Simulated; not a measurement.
Steps of a relaxation of `C=C1[Se][SiH]1[SiH3]` with RKS PBE-D4/def2-SVP.

```sh
$ dft run in.yaml --threads 4 --pin off --events-out ev --progress --plain --max-ram 10444MiB
```

```yaml
crystal:
  periodic: [false, false, false]
  atoms:
    - {symbol: C, position_ang: [1.176500, 0.789000, 1.945300]}
    - {symbol: C, position_ang: [0.859000, -0.146700, 1.073400]}
    - {symbol: Se, position_ang: [1.491500, -1.716300, -0.042600]}
    - {symbol: Si, position_ang: [-0.337800, -1.049900, -0.007500]}
    - {symbol: Si, position_ang: [-0.972300, 0.138700, -1.813700]}
    - {symbol: H, position_ang: [0.335100, 1.513000, 2.259800]}
    - {symbol: H, position_ang: [2.164100, 0.970700, 2.309900]}
    - {symbol: H, position_ang: [-1.359400, -1.804600, 0.770600]}
    - {symbol: H, position_ang: [-1.977300, 1.163800, -1.371800]}
    - {symbol: H, position_ang: [0.222900, 0.826800, -2.294300]}
    - {symbol: H, position_ang: [-1.537000, -0.741500, -2.808500]}
basis:
  gaussian: {orbitals: def2-SVP}
hamiltonian: {xc: pbe, dispersion: d4}
relax: {f_tol: 0.03, max_steps: 200}
```

Positions (Å) and forces (eV/Å) along the path, 9 of 9 steps:

```xyz
11
step=1 energy=-83238.9664 eV
C     1.177    0.789    1.945   -1.313    1.151    0.253
C     0.859   -0.147    1.073   -1.317   -1.473   -1.591
Se    1.492   -1.716   -0.043    9.041   -2.565    0.582
Si   -0.338   -1.050   -0.007   -7.573    3.086    1.365
Si   -0.972    0.139   -1.814   -0.640    0.828    0.539
H     0.335    1.513    2.260    1.077   -0.869   -0.278
H     2.164    0.971    2.310    1.136    0.217    0.588
H    -1.359   -1.805    0.771   -0.419   -0.178    0.002
H    -1.977    1.164   -1.372   -0.162    0.078   -0.146
H     0.223    0.827   -2.294    0.646    0.333   -0.349
H    -1.537   -0.742   -2.808   -0.477   -0.608   -0.965
11
step=2 energy=-83240.3977 eV
C     1.176    0.790    1.921   -0.606    0.392    0.063
C     0.839   -0.167    1.054   -0.043   -0.798   -0.635
Se    1.677   -1.728    0.014    0.940    0.405    0.673
Si   -0.426   -1.015    0.029   -0.408    0.211    0.557
Si   -1.000    0.164   -1.824   -0.192    0.323    0.036
H     0.358    1.490    2.254    0.556   -0.408   -0.148
H     2.177    0.962    2.319    0.370    0.001    0.127
H    -1.413   -1.822    0.785   -0.355   -0.226    0.073
H    -2.003    1.182   -1.384   -0.228    0.177   -0.141
H     0.233    0.835   -2.306    0.232    0.135   -0.130
H    -1.552   -0.748   -2.842   -0.265   -0.211   -0.476
11
step=3 energy=-83240.5752 eV
C     1.234    0.771    1.957   -0.485    0.689    0.444
C     0.867   -0.195    1.124   -0.018   -0.723   -0.689
Se    1.747   -1.708    0.200    0.275    0.112    0.156
Si   -0.398   -0.977    0.044   -0.138   -0.011    0.267
Si   -1.055    0.161   -1.851    0.058    0.310   -0.127
H     0.437    1.487    2.259    0.324   -0.075    0.025
H     2.233    0.918    2.381    0.245   -0.069    0.034
H    -1.443   -1.821    0.695   -0.142   -0.131    0.100
H    -2.104    1.171   -1.497   -0.146    0.046    0.036
H     0.130    0.890   -2.393    0.171    0.071   -0.052
H    -1.584   -0.753   -2.898   -0.145   -0.220   -0.195
11
step=4 energy=-83240.6125 eV
C     1.240    0.763    1.980   -0.222    0.312    0.104
C     0.858   -0.191    1.124    0.098   -0.195   -0.118
Se    1.754   -1.677    0.228    0.059   -0.030   -0.040
Si   -0.424   -0.963    0.055    0.043   -0.014    0.037
Si   -1.049    0.182   -1.885   -0.057   -0.014    0.025
H     0.479    1.499    2.292    0.087    0.035    0.089
H     2.258    0.886    2.385    0.026   -0.115   -0.041
H    -1.456   -1.845    0.701   -0.032    0.017    0.001
H    -2.146    1.150   -1.520    0.006    0.019   -0.050
H     0.136    0.924   -2.435   -0.010   -0.018    0.031
H    -1.583   -0.785   -2.905    0.004    0.005   -0.039
11
step=5 energy=-83240.6195 eV
C     1.236    0.767    1.981   -0.126    0.252    0.097
C     0.851   -0.185    1.124   -0.006   -0.147   -0.121
Se    1.754   -1.664    0.227    0.026   -0.030   -0.060
Si   -0.431   -0.960    0.060    0.020   -0.040    0.024
Si   -1.056    0.178   -1.886   -0.021   -0.017    0.042
H     0.488    1.509    2.319    0.135   -0.028    0.037
H     2.268    0.860    2.354    0.010   -0.007    0.047
H    -1.457   -1.844    0.710   -0.034    0.004    0.003
H    -2.161    1.144   -1.545   -0.009    0.025   -0.030
H     0.139    0.923   -2.405   -0.001    0.000    0.002
H    -1.566   -0.787   -2.919    0.004   -0.011   -0.042
11
step=6 energy=-83240.6138 eV rejected
C     1.263    0.772    2.000   -0.219    0.035   -0.035
C     0.801   -0.149    1.142    0.327   -0.212   -0.119
Se    1.722   -1.634    0.208   -0.129    0.130    0.063
Si   -0.464   -0.940    0.071    0.049   -0.009    0.002
Si   -1.074    0.166   -1.898   -0.008    0.029    0.034
H     0.593    1.549    2.397   -0.101    0.041    0.034
H     2.307    0.798    2.338    0.159   -0.026    0.029
H    -1.479   -1.847    0.706   -0.060    0.016    0.038
H    -2.233    1.086   -1.627   -0.031    0.022   -0.018
H     0.110    0.964   -2.361    0.013    0.004   -0.002
H    -1.479   -0.822   -2.956   -0.002   -0.031   -0.026
11
step=7 energy=-83240.6250 eV
C     1.247    0.766    1.991    0.006    0.047    0.020
C     0.853   -0.175    1.121   -0.014   -0.016   -0.049
Se    1.746   -1.647    0.195    0.015   -0.020    0.002
Si   -0.442   -0.949    0.068   -0.006    0.024    0.000
Si   -1.071    0.171   -1.891    0.000   -0.008    0.023
H     0.522    1.519    2.346    0.016   -0.024    0.029
H     2.279    0.831    2.373   -0.008    0.004   -0.007
H    -1.467   -1.824    0.732   -0.015   -0.008    0.006
H    -2.200    1.124   -1.597   -0.004    0.003   -0.008
H     0.127    0.934   -2.379   -0.003    0.001   -0.008
H    -1.530   -0.806   -2.939    0.013   -0.004   -0.008
11
step=8 energy=-83240.6253 eV
C     1.262    0.764    2.002    0.008   -0.065   -0.004
C     0.846   -0.155    1.116    0.032    0.017    0.057
Se    1.728   -1.629    0.173   -0.017    0.045   -0.009
Si   -0.462   -0.929    0.078    0.008    0.045    0.022
Si   -1.080    0.167   -1.898   -0.013   -0.015   -0.040
H     0.554    1.497    2.427   -0.011   -0.006   -0.070
H     2.306    0.814    2.354   -0.019   -0.011   -0.004
H    -1.486   -1.800    0.753   -0.006   -0.003   -0.005
H    -2.241    1.100   -1.660    0.020   -0.033   -0.001
H     0.111    0.952   -2.372   -0.002    0.002    0.018
H    -1.473   -0.837   -2.952    0.000    0.025    0.036
11
step=9 energy=-83240.6274 eV
C     1.270    0.757    2.003   -0.005   -0.004   -0.002
C     0.853   -0.161    1.118    0.009   -0.005   -0.003
Se    1.720   -1.630    0.161   -0.024    0.011    0.008
Si   -0.469   -0.915    0.085    0.009   -0.004   -0.008
Si   -1.081    0.169   -1.898    0.013   -0.003    0.019
H     0.558    1.499    2.403   -0.001    0.001   -0.002
H     2.311    0.806    2.363    0.005   -0.002    0.000
H    -1.494   -1.787    0.759    0.006    0.005   -0.002
H    -2.260    1.079   -1.673   -0.007    0.000   -0.003
H     0.105    0.971   -2.351   -0.002    0.007   -0.001
H    -1.447   -0.844   -2.949   -0.003   -0.006   -0.007
```

Run time 14 s (4 threads of an Arm Neoverse V2 on a shared host); peak host memory 0.19 GiB.
